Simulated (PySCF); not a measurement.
**Calculated NMR parameters of CC(C)[Si]([SiH3])([SiH3])[SiH3]**

- Formula: C3H16Si4
- SMILES: CC(C)[Si]([SiH3])([SiH3])[SiH3]
- Point group of the computed structure: C1
- Degrees of unsaturation: 0
- Carbon signals: 2
- Proton signals: 3

Atom-mapped SMILES (the numbers label the heavy atoms): `[CH3:1][CH:2]([CH3:3])[Si:4]([SiH3:5])([SiH3:6])[SiH3:7]`. Each H is labelled by its parent atom.

How the numbers were obtained: geometry: PBE0-D3(BJ)/def2-SVP, σ from GIAO-KT3/pcSseg-1, in PySCF 2.14 (a single conformation, averaged over atoms made equivalent by symmetry, fast rotation or ring inversion, no solvent model, no relativistic terms).

Scale: ¹H (σ = 31.32 ppm) and ¹³C (σ = 182.31 ppm) and ²⁹Si (σ = 365.51 ppm) against TMS (reference shieldings calculated alike).

| carbon | δC, type | δH (multiplicity) | HMBC from (2–3 bonds) | span of the C tensor (ppm) |
| --- | --- | --- | --- | --- |
| C1/C3 | 23.7, CH3 | 1.20 (m) | H(C2), H(C1)/H(C3) | 38 |
| C2 | 19.0, CH | 1.28 (m) | H(Si5)/H(Si6)/H(Si7), H(C1)/H(C3) | 7 |

Other nuclei:
```csv
atoms,nucleus,environment,δ (ppm),σ (ppm)
H(Si5)/H(Si6)/H(Si7),¹H,hydrogen on a silicon bonded to Si,3.52,27.80
Si4,²⁹Si,"silicon bonded to C, 3 Si",-75.7,441.2
Si5/Si6/Si7,²⁹Si,"silicon bonded to Si, 3 H",-101.3,466.8
```

Carbon types of the structure: 1 × CH, 2 × CH3, leaving 9 H on heteroatoms. δC 23.7: methyl carbon; saturated and bonded to C and H only. δC 19.0: sp3 CH bonded to Si. δH 3.52: hydrogen on a silicon bonded to Si. δH 1.28: hydrogen on an sp3 CH bonded to Si. δH 1.20: hydrogen on a methyl carbon.

Shifts are as computed, not scaled to solution data. Of 1309 compounds with measured shifts, 239 miss one by over three times the rms of a fit or turn the order of signals round; such compounds aren't used in these exercises. Multiplicities follow the n + 1 count of equivalent neighbours, as no J values were calculated; m marks all less simple cases, F and P coupling included.

Timing: the KT3/pcSseg-1 NMR shielding run behind this (23 atoms in its input) needed 1.7 min of wall time on one thread of Arm Neoverse N1, with a peak memory of 0.9 GiB. The host was shared, so the time is rough.
